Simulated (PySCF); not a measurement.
Ga(H)2(Cl)(SH2) (ClGaH4S), SMILES S.[Cl][GaH2] (of its parts, which are bonded in the computed structure), neutral, multiplicity 1.

Coordinates come from a PBE-D3(BJ)/def2-SVP optimisation.

These are TDDFT-CAM-B3LYP/def2-SVPD run with PySCF values and carry that method's errors.

Vertical excitations. The molecule is in vacuum.

Give excitation energies, oscillator strengths and character. (Estimate from the structure and the level; the computed values follow.)


```json
[
 {"state": "S1", "energy (eV)": "6.41", "λ (nm)": "194", "f": "0.001", "main pairs": "HOMO→LUMO+1 35 %, HOMO→LUMO 35 %, HOMO→LUMO+2 14 %"},
 {"state": "S2", "energy (eV)": "6.46", "λ (nm)": "192", "f": "0.009", "main pairs": "HOMO−1→LUMO+1 25 %, HOMO−1→LUMO+2 20 %, HOMO−1→LUMO 19 %, HOMO−4→LUMO+2 11 %"},
 {"state": "S3", "energy (eV)": "6.86", "λ (nm)": "181", "f": "0.032", "main pairs": "HOMO→LUMO+1 47 %, HOMO→LUMO+3 20 %, HOMO→LUMO 18 %"},
 {"state": "S4", "energy (eV)": "6.92", "λ (nm)": "179", "f": "0.030", "main pairs": "HOMO−1→LUMO 48 %, HOMO−1→LUMO+1 30 %"},
 {"state": "S5", "energy (eV)": "7.01", "λ (nm)": "177", "f": "0.004", "main pairs": "HOMO→LUMO+2 37 %, HOMO→LUMO 36 %, HOMO→LUMO+3 13 %"},
 {"state": "S6", "energy (eV)": "7.14", "λ (nm)": "174", "f": "0.071", "main pairs": "HOMO−1→LUMO+2 40 %, HOMO−1→LUMO+1 29 %, HOMO−1→LUMO 12 %"},
 {"state": "S7", "energy (eV)": "7.35", "λ (nm)": "169", "f": "0.046", "main pairs": "HOMO→LUMO+3 45 %, HOMO→LUMO+2 32 %"},
 {"state": "S8", "energy (eV)": "7.40", "λ (nm)": "167", "f": "0.077", "main pairs": "HOMO−1→LUMO+3 70 %"},
 {"state": "S9", "energy (eV)": "7.71", "λ (nm)": "161", "f": "0.013", "main pairs": "HOMO−3→LUMO 30 %, HOMO−3→LUMO+1 28 %, HOMO−3→LUMO+2 10 %, HOMO−2→LUMO 9 %"},
 {"state": "S10", "energy (eV)": "7.73", "λ (nm)": "160", "f": "0.060", "main pairs": "HOMO−2→LUMO 35 %, HOMO−2→LUMO+1 22 %, HOMO−3→LUMO 9 %, HOMO−2→LUMO+2 8 %"},
 {"state": "T1", "energy (eV)": "6.04", "λ (nm)": "205", "f": "0", "main pairs": "HOMO−1→LUMO+1 26 %, HOMO−1→LUMO+2 17 %, HOMO−1→LUMO 16 %, HOMO−4→LUMO+2 11 %"},
 {"state": "T2", "energy (eV)": "6.10", "λ (nm)": "203", "f": "0", "main pairs": "HOMO→LUMO 33 %, HOMO→LUMO+1 29 %, HOMO→LUMO+2 16 %"},
 {"state": "T3", "energy (eV)": "6.35", "λ (nm)": "195", "f": "0", "main pairs": "HOMO→LUMO+3 42 %, HOMO→LUMO+1 24 %, HOMO→LUMO+8 7 %"},
 {"state": "T4", "energy (eV)": "6.42", "λ (nm)": "193", "f": "0", "main pairs": "HOMO−1→LUMO+1 33 %, HOMO−1→LUMO 22 %, HOMO−4→LUMO 8 %, HOMO−4→LUMO+1 7 %"}
]
```
Triplets are in the Tamm–Dancoff approximation, which puts them higher than full response would, so one can lie above its singlet here.
